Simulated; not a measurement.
Reactions of `C#[C][Al]([NH2])[NH2]`.

Computed with an electronic-structure code on PBE0-D4/def2-TZVP structures; ΔE is electronic, products minus reactants. CCSD(T)/CBS adds triple-zeta CCSD(T) − MP2 to the extrapolated MP2 energy (def2 sets, frozen cores). This one scheme is used for every species, atoms too. DFT in def2-TZVPP. No spin–orbit coupling; open shells (•) take unrestricted orbitals. Spin–orbit coupling would lower the free atoms: a little for Al, C. Elements past krypton have def2 core potentials. Bonds to In are less sure, by a few kJ/mol each and by 10 to 20 or more in all where they break to atoms, as the def2 sets lack core-valence functions. Each species was taken in one conformer, which may not be the lowest.

| reaction | CCSD(T)/CBS(def2) (eV) |
| --- | --- |
| `C#[C][Al]([NH2])[NH2]` + `[CH3][In]([Cl])[Cl]` → `[CH3][Al]([NH2])[NH2]` + `C#[C][In]([Cl])[Cl]` | ? |
| `C#[C][Al]([NH2])[NH2]` → Al• + 2 C• + 5 H• + 2 N• | 40.48 |
| `C#[C][Al]([NH2])[NH2]` + H₂ → `[NH2][AlH][NH2]` + `C#C` | 0.49 |
| `C#[C][Al]([NH2])[NH2]` + H–F → `C#[C][Al]([NH2])[F]` + NH₃ | -1.01 |

Question: Fill in the missing values. (Estimate.)

Answer: Computed: `C#[C][Al]([NH2])[NH2]` + `[CH3][In]([Cl])[Cl]` → `[CH3][Al]([NH2])[NH2]` + `C#[C][In]([Cl])[Cl]`: +0.44 eV.

Largest T1 diagnostic: 0.018, for Al•.

Wall times of runs on species here (2 to 11 atoms): PBE0-D4/def2-TZVPP single point (10 runs), 0.05 to 4.3 s each; PBE0-D4/def2-TZVP vibrational analysis (10 runs), 0.15 s to 3.5 min each. They ran on 2 to 4 threads of various AMD EPYC, Arm Neoverse and Intel Xeon processors (where recorded). Some hosts were shared, and the program was a development build.
